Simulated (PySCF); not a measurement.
2,3-difluoropyridine, C5H3F2N.
Geometry (PBE0-D3(BJ)/def2-TZVP, Å), atoms numbered from 1 in this order:
```
atom  x, y, z in Å
F1     1.021    2.106    1.041
C2     0.523    0.981    0.538
C3    -0.372    1.004   -0.505
C4    -0.854   -0.208   -0.984
C5    -0.411   -1.375   -0.391
N6     0.458   -1.388    0.619
C7     0.904   -0.250    1.062
F8     1.766   -0.273    2.068
H9    -0.678    1.955   -0.924
H10   -1.560   -0.239   -1.804
H11   -0.761   -2.343   -0.733
```

Level: wB97X-D/pcSseg-2 in PySCF, non-relativistic, on one gas-phase PBE0-D3(BJ)/def2-TZVP geometry that isn't relaxed in the solvent. The solvent is an IEF-PCM continuum (cavity from Bondi-type radii × 1.2). The model holds no explicit solvent molecules, cavitation or dispersion.

Gas phase at wB97X-D/pcSseg-2: HOMO -9.47 eV, LUMO 0.49 eV, dipole 3.48 D.

**Question.** What does the continuum do to the energy, the frontier levels and the dipole at wB97X-D/pcSseg-2 in chloroform?

**Answer.** 
```json
{"solvent": "chloroform", "ε": "4.711", "E(solvent) − E(gas) (kcal/mol)": "-3.43", "polarisation term (kcal/mol)": "-3.99", "distortion of the solute (kcal/mol)": "0.56", "HOMO (eV)": "-9.36", "LUMO (eV)": "0.62", "dipole (D)": "4.31"}
```

Polarisation term: ½ Σ q·V over the induced surface charges. Distortion: the rise of the solute's own energy as its density leaves the gas-phase optimum.

**Question.** Which radius a makes the point-dipole formula ΔE = −[(ε − 1)/(2ε + 1)]·μ²/a³ give the value in chloroform, with the gas-phase dipole?

**Answer.** μ = 1.369 au and |ΔE| = 0.00547 Eh give a = 2.62 Å; the farthest nucleus lies 2.73 Å from the centroid of the nuclei, so such a sphere wouldn't even hold the nuclei. The formula assumes a rigid point dipole at the centre of a sphere.

**Question.** Give the dipole vector in the frame of the coordinates (D, pointing from negative to positive charge), gas and chloroform.

**Answer.** Gas (-2.19, 0.76, -2.60), solvent (-2.70, 1.01, -3.21). Its length changes by +24 % and its direction by 1°.

wB97X-D is run here without its empirical dispersion term; that term would change no orbital, density or response property at a fixed geometry.

Run times: two timed runs behind this (wB97X-D/pcSseg-2 NMR shielding; inputs of 11 atoms) took 1.8 min of wall time each, on one thread of Arm Neoverse N1. The hosts were shared with other jobs, which can slow a run.
